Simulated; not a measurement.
Ideal-gas functions of BH₅OSiZn (`OB[SiH2][ZnH]`) at 400 K and 1 bar, from a frequency run at PBE0-D4/def2-TZVP.

Molar mass 125.33 g/mol, point group C1 (symmetry number 1), electronic degeneracy 1, moments of inertia 65.69, 360.126, 403.236 u Å². Harmonic wavenumbers (cm⁻¹, unscaled): 49, 107, 234, 314, 341, 398, 464, 546, 571, 658, 680, 874, 927, 989, 1178, 1349, 1842, 2178, 2186, 2531, 3854.

Use S(trans) = R[1.5 ln M + 2.5 ln T − 1.1517]; rotational temperatures θ = 24.2544 K / I; S(rot) = R[ln(√π/σ · √(T³/θAθBθC)) + 1.5]; for each mode x = 1.438777 ν̃/T, S = R[x/(eˣ − 1) − ln(1 − e⁻ˣ)] and H = RT x/(eˣ − 1); 1 cm⁻¹ = 0.0119627 kJ/mol; R = 8.31446 J/(mol·K).

Q: By hand: the entropy, in J/(mol·K).

A: Translation 175.2. Rotation: θ = 0.3692, 0.0673, 0.0601 K, giving 119.0. Vibration, mode by mode: 22.76, 16.30, 9.99, 7.73, 7.12, 6.01, 4.96, 3.92, 3.65, 2.86, 2.68, 1.54, 1.33, 1.11, 0.64, 0.38, 0.08, 0.03, 0.03, 0.01, 0.00, in all 93.1. Electronic 0.0. Sum 387.3 J/(mol·K).

Q: By hand: H − E and G − E in kJ/mol, counted from the electronic energy.

A: Zero-point energy ½ × 22270 × 0.0119627 = 133.2; thermal vibration 19.4; translation, rotation and pV give 4 RT = 13.3. H − E = 165.9 kJ/mol, and G − E = 165.9 − 400 × 387.3/1000 = 11.0 kJ/mol.

Vibration gives 24 % of the entropy, 39.1 J/(mol·K) of it from the modes under 150 cm⁻¹: soft modes count most, and the harmonic formula is weakest for them. The sum counts one conformer and one mirror image; others add a mixing term.

Wall-clock times of runs on this molecule (9 atoms): PBE0-D4/def2-TZVP relaxation, 25 s; PBE0-D4/def2-TZVP vibrational analysis, 1.8 min. They ran on 4 threads of Arm Neoverse V1. The hosts were shared, and the program was a development build.
